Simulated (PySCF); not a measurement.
**Structure elucidation problem**

The spectra below were simulated for a compound C6H9NO2Si.

1H NMR (400 MHz, computed): δ 9.62 (s, 1H), 7.55 (d, 1H), 4.35 (d, 3H), 3.59 (s, 3H), 3.02 (m, 1H).

13C{1H} NMR (computed): δ 199.6 (C), 187.9 (CH), 166.1 (CH), 50.8 (CH3), 50.1 (C), 33.6 (CH).

How the numbers were obtained: GFN2-xTB geometry, GIAO PBE0/pcSseg-1 shieldings, in PySCF (no solvent model, one computed conformer, fast rotation and ring inversion assumed for equivalent nuclei, non-relativistic).

Chemical shifts δ = σref − σ; 1H (σref 31.72), 13C (σref 186.93) against TMS, all at this level.

Question: Which of these isomers gave the spectra?
A. C/N=C/[C@@H]([SiH3])C(=C=O)C=O
B. C=C[C@H](O[SiH2]C#N)C(C)=O
C. C=C(C#N)C[SiH2]C(=O)OC
D. O=Cc1coc(CC[SiH3])n1
E. CC(=O)O[Si@H]1C[C@@H](C#N)C1
F. CC(=O)O[SiH2]n1cccc1

Answer: A. 

- Rings plus π bonds: 4 (no ring in the answer).
- 6 carbon signals for 6 carbons: no two carbons are equivalent.
- Carbon types of the structure: 2 × C, 3 × CH, 1 × CH3, leaving 3 H on heteroatoms.
- δC 199.6: central carbon of a ketene.
- δC 187.9: aldehyde carbonyl carbon; low-lying n→π* states of the double bond to the heteroatom give a large paramagnetic term (-241 ppm).
- δC 166.1: C=N carbon.
- δH 9.62: hydrogen on an aldehyde carbonyl carbon; the formyl region, downfield of aromatic protons.
- δH 3.02: hydrogen on an allylic sp3 CH bonded to Si; allylic position.

The others: O=Cc1coc(CC[SiH3])n1 has carbons computed at 192.1, 170.1, 149.2, 147.0, 29.8, 10.2, with a different DEPT pattern; CC(=O)O[SiH2]n1cccc1 would give 4 carbon signals, not 6; C=C[C@H](O[SiH2]C#N)C(C)=O would give 7 signals for carbon-bound and other non-exchanging H, not 5; C=C(C#N)C[SiH2]C(=O)OC has carbons computed at 187.5, 137.1, 126.7, 123.6, 52.8, 23.6, with a different DEPT pattern; CC(=O)O[Si@H]1C[C@@H](C#N)C1 would give 5 carbon signals, not 6.

Shifts are as computed. Against solution values, carbons near 30 ppm lie about +3 ppm off and those near 130 ppm about +5 ppm. Of 1211 compounds with measured shifts, 218 miss one by over three times the rms of a fit or turn the order of signals round; such compounds aren't used in these exercises. Multiplicities follow the n + 1 count of equivalent neighbours, as no J values were calculated; m marks all less simple cases, F and P coupling included.

Timing: 6 timed runs behind this (PBE0/pcSseg-1 NMR shielding; inputs of 19 atoms) took 37 s to 1.8 min of wall time each (median 81 s), on one thread of various Arm Neoverse and Intel Xeon processors. The hosts were shared, so the times are rough.
